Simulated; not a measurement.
Values are calculated unless marked as measured or tabulated.
Species: Pu82+. Configuration: [Ne] 3s2.

Code: a radial shooting solver on a logarithmic mesh with Libxc functionals. Model: scalar-relativistic Kohn-Sham, PBE, spin-unpolarised, spherical densities, point nucleus.

Energy parts (hartree):
| part | energy |
|---|---|
| total | -19984.9848 |
| kinetic | 25229.8703 |
| electron-nucleus | -46301.6748 |
| Hartree | 1287.4177 |
| exchange-correlation | -200.5980 |

Orbitals (lengths in bohr, moments of r in powers of bohr; <r^-3> diverges for s and p1/2; r(max) is where P^2 peaks):
| orbital | occ. | eigenvalue (hartree) | <r> | <1/r> | r(max) | <r^-3> |
|---|---|---|---|---|---|---|
| 1s | 2 | -4804.075 | 0.01319 | 128.1 | 0.007792 | - |
| 2s | 2 | -1138.548 | 0.05478 | 30.55 | 0.04638 | - |
| 2p | 6 | -990.1596 | 0.05118 | 25.14 | 0.03979 | 53680 |
| 3s | 2 | -464.6929 | 0.1330 | 12.16 | 0.1262 | - |

The highest occupied level is 3s at -12644.9 eV. For comparison, the ionisation energy in NIST's Atomic Spectra Database is 12660 eV (theoretical). In exact Kohn-Sham theory the highest level is minus the ionisation energy; the functional's error, spin-orbit coupling or QED terms that a run lacks, the filling of open shells and the uncertainty of a tabulated value can all part the two.

Beside tabulated values, note that scalar-relativistic runs lack spin-orbit coupling.

Run time: the run behind this took 0.08 s (wall time) on one thread (processor not recorded).
